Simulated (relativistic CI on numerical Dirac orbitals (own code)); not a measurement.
These numbers are calculated, not measured: Dirac-Coulomb-Breit CI, KLI orbitals optimised for each configuration, model QED (radiative potential, 1s self-energy scaled to tabulated hydrogen-like ionisation energies up to Z = 110 and extrapolated), unscaled Slater integrals (own radial code, finite nucleus).

Configuration list (outside the closed core [Kr]): 4d10 4f14 5s, 4d10 4f14 5p, 4d10 4f14 5d, 4d10 4f13 5s2, 4d10 4f14 5f, 4d10 4f14 5g, 4d10 4f13 5s 5p, 4d9 4f14 5s2, 4d10 4f14 6s, 4d10 4f13 5s 5d, 4d10 4f14 6p, 4d10 4f13 5s 5f, 4d9 4f14 5s 5p, 4d10 4f14 6d, 4d10 4f13 5s 6s, 4d10 4f14 6f, 4d10 4f13 5s 5g. Double excitations out of closed p, d and f shells are left out; levels of such configurations are missing from the list, as are those of other unlisted configurations, and high levels can miss mixing partners.

At this charge energies of transitions that change n are usually good to better than 1 %, and those within a shell (Δn = 0) to a few per cent.

Outline of the computed level scheme of Rg LI. Lowest level of each configuration: 4d10 4f14 5s 2S_1/2 at 0.000 eV; 4d10 4f14 5p 2P°_1/2 at 111.203 eV; 4d10 4f13 5s2 2F°_7/2 at 386.441 eV; 4d10 4f13 5s 5p 4D_7/2 at 485.277 eV; 4d10 4f14 5d 2D_3/2 at 542.446 eV; 4d10 4f14 5f 2F°_5/2 at 790.581 eV; 4d9 4f14 5s2 2D_5/2 at 909.069 eV; 4d10 4f13 5s 5d 4P°_5/2 at 920.859 eV; 4d10 4f14 6s 2S_1/2 at 940.370 eV.

Some strong electric-dipole decays among the lowest 45 levels: 4d10 4f14 6s 2S_1/2 → 4d10 4f14 5p 2P°_3/2 (9.1e+12 s⁻¹); 4d9 4f14 5s2 2D_5/2 → 4d10 4f13 5s2 2F°_7/2 (6.2e+12 s⁻¹); 4d10 4f13 5s 5d 2H°_11/2 → 4d10 4f13 5s 5p 2G_9/2 (5.3e+12 s⁻¹); 4d10 4f14 5d 2D_3/2 → 4d10 4f14 5p 2P°_1/2 (5.2e+12 s⁻¹); 4d10 4f13 5s 5p 2F_7/2 → 4d10 4f13 5s2 2F°_7/2 (5.0e+12 s⁻¹); 4d10 4f13 5s 5p 2F_5/2 → 4d10 4f13 5s2 2F°_5/2 (5.0e+12 s⁻¹); 4d10 4f13 5s 5p 2G_9/2 → 4d10 4f13 5s2 2F°_7/2 (4.8e+12 s⁻¹); 4d10 4f13 5s 5p 2G_7/2 → 4d10 4f13 5s2 2F°_5/2 (4.8e+12 s⁻¹).

LS names give the leading component of a level, which can be under half, so a name can repeat, a term be missing and a line seem to break the LS rules.

Cost: the calculation behind this took 1.1 s (wall time) on one thread of Arm Neoverse V2. The host was shared, so the time is rough.
